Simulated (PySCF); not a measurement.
All values below come from PBE-D3(BJ)/def2-TZVP // B3LYP-D3(BJ)/def2-TZVP (PySCF). Isolated molecules, 0 K electronic values unless said otherwise. One relaxed conformer stands for a flexible species; it need not be the lowest. Excitations are Tamm–Dancoff values on a coarser integration grid. The basis has no diffuse functions, so Rydberg states are missing or too high.

Reference species (SMILES): `NC(N)=B` (N–C–N–H torsion -64°, N–C–N–H torsion -64°) (neutral, multiplicity 1).

- T1 excitation (TDA): 0.99 eV
- HOMO–LUMO gap: 1.48 eV

Changed species: `B=NCN` (B–N–C–N torsion -12°, N–C–N–H torsion -177°).

**Question.** Predict the effect on the T1 excitation (TDA) and HOMO–LUMO gap.

**Answer.** the T1 excitation (TDA) rises by 4.10 eV, to 5.09 eV; the HOMO–LUMO gap increases by 3.71 eV, to 5.19 eV.
